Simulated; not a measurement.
Results of a calculation; reference values are marked as such.
The lawrencium ion Lr2+, 101 electrons, occupied as [Ar] 3d10 4s2 4p5 4d10 4f14 5s2 5p6 5d10 5f14 6s2 6p6 7s2 (not the ground configuration).

Level of theory: Dirac Kohn-Sham, PBE, spin-unpolarised, spherical densities, point nucleus; open shells are shared between the two j in proportion to 2j + 1 (a radial shooting solver on a logarithmic mesh with Libxc functionals).

Energy parts (eV):
part                       energy
total                 -1026544.48
kinetic                1365262.15
electron-nucleus      -2747770.81
Hartree                 372083.78
exchange-correlation    -16119.60

Orbitals (lengths in bohr, moments of r in powers of bohr):
1s1/2: occ. 2; eigenvalue (eV) -153924.5; <r> 0.01138
2s1/2: occ. 2; eigenvalue (eV) -30119.42; <r> 0.04688
2p1/2: occ. 2; eigenvalue (eV) -29122.15; <r> 0.03730
2p3/2: occ. 4; eigenvalue (eV) -22273.25; <r> 0.04918
3s1/2: occ. 2; eigenvalue (eV) -7903.989; <r> 0.1230
3p1/2: occ. 2; eigenvalue (eV) -7455.989; <r> 0.1148
3p3/2: occ. 4; eigenvalue (eV) -5830.635; <r> 0.1360
3d3/2: occ. 4; eigenvalue (eV) -5165.140; <r> 0.1165
3d5/2: occ. 6; eigenvalue (eV) -4861.269; <r> 0.1225
4s1/2: occ. 2; eigenvalue (eV) -2174.370; <r> 0.2645
4p1/2: occ. 1.66667; eigenvalue (eV) -1967.061; <r> 0.2613
4p3/2: occ. 3.33333; eigenvalue (eV) -1517.351; <r> 0.3008
4d3/2: occ. 4; eigenvalue (eV) -1202.358; <r> 0.2934
4d5/2: occ. 6; eigenvalue (eV) -1123.936; <r> 0.3044
4f5/2: occ. 6; eigenvalue (eV) -709.4603; <r> 0.2852
4f7/2: occ. 8; eigenvalue (eV) -687.1879; <r> 0.2904
5s1/2: occ. 2; eigenvalue (eV) -529.8292; <r> 0.5313
5p1/2: occ. 2; eigenvalue (eV) -442.6372; <r> 0.5454
5p3/2: occ. 4; eigenvalue (eV) -321.3666; <r> 0.6273
5d3/2: occ. 4; eigenvalue (eV) -196.4570; <r> 0.6779
5d5/2: occ. 6; eigenvalue (eV) -178.5755; <r> 0.7051
5f5/2: occ. 6; eigenvalue (eV) -38.3460; <r> 0.9232
5f7/2: occ. 8; eigenvalue (eV) -35.3983; <r> 0.9506
6s1/2: occ. 2; eigenvalue (eV) -93.8420; <r> 1.153
6p1/2: occ. 2; eigenvalue (eV) -66.8323; <r> 1.269
6p3/2: occ. 4; eigenvalue (eV) -46.9388; <r> 1.526
7s1/2: occ. 2; eigenvalue (eV) -20.1166; <r> 2.857

The highest occupied level is 7s1/2 at -20.117 eV. Summed over all electrons, <r^2> = 61.94 bohr^2, which gives a Langevin (diamagnetic) susceptibility term of -49.1 x 10^-6 cm^3/mol. The density falls to 0.001 e/bohr^3 at r = 4.28 bohr.

Run on one thread of a shared host, so times are rough (Arm Neoverse V2): 0.21 s of CPU time, 0.21 s wall, 16 iterations on 2626 mesh points.
